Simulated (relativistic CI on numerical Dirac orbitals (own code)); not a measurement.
## Sensitivity of the levels of Fr9+ to α and to the nuclear radius

These numbers are calculated, not measured: Dirac-Coulomb-Breit CI, orbitals from a KLI potential per configuration, derivatives by finite differences, unscaled Slater integrals, QED left out (own radial code, finite nucleus).

Configuration list (outside the closed core [Xe] 4f14): 5d10, 5d9 6s, 5d9 5f, 5d9 6p. Double excitations out of closed p, d and f shells are left out; levels of such configurations are missing from the list, as are those of other unlisted configurations, and high levels can miss mixing partners.

With x = (α/α₀)² − 1 an excitation energy changes as ω = ω₀ + qx; K = 2q/ω₀ is the relative enhancement. Terms are leading LS components, so labels can repeat. The field-shift factor is F = δν/δ⟨r²⟩ for the transition from the lowest level.

Lowest level 5d10 1S_0.

```tsv
Level	ω₀ (cm⁻¹)	q (cm⁻¹)	K	F (GHz/fm²)
5d9 6s 3D_3	333349	-178800	-1.07	425
5d9 6s 3D_2	339582	-174900	-1.03	418
5d9 6s 3D_1	375047	-138400	-0.738	430
5d9 6s 1D_2	380078	-136300	-0.717	422
5d9 6p 3P°_2	471484	-144900	-0.615	70
5d9 6p 3F°_3	474954	-144900	-0.61	70
5d9 6p 3F°_2	513594	-105100	-0.409	74.5
5d9 6p 3D°_1	520281	-99800	-0.384	72
5d9 6p 3F°_4	537537	-53740	-0.2	39.6
5d9 6p 1D°_2	543098	-55670	-0.205	40.8
5d9 6p 1P°_1	544011	-54570	-0.201	41.6
5d9 6p 3D°_3	548249	-53400	-0.195	39.8
5d9 6p 3P°_0	572310	-13480	-0.0471	44
5d9 6p 3F°_3	582536	-13160	-0.0452	44.3
5d9 6p 3D°_1	583471	-14820	-0.0508	44.3
5d9 6p 3D°_2	588551	-13450	-0.0457	44.4
5d9 5f 3P°_0	605178	-19830	-0.0655	33.3
5d9 5f 3P°_1	609939	-17930	-0.0588	33.6
5d9 5f 3P°_2	618703	-15570	-0.0503	34.5
5d9 5f 3H°_6	622720	-18860	-0.0606	34.7
5d9 5f 3H°_5	624806	-20310	-0.065	33.8
5d9 5f 1D°_2	631606	-20520	-0.065	34.3
5d9 5f 3F°_3	632388	-20530	-0.0649	34.3
```

At this charge transitions that keep the count of f electrons are usually good to a few per cent. Levels and lines within the n = 5 or 6 shells can be off by up to 10 % or somewhat more, and those that change n by about 2 %, since core polarisation is missing. Levels that differ in their count of f electrons can be misplaced by several ten thousand cm⁻¹, since the correlation energy of f electrons is missing or only estimated; rates across such gaps can be off by orders of magnitude.
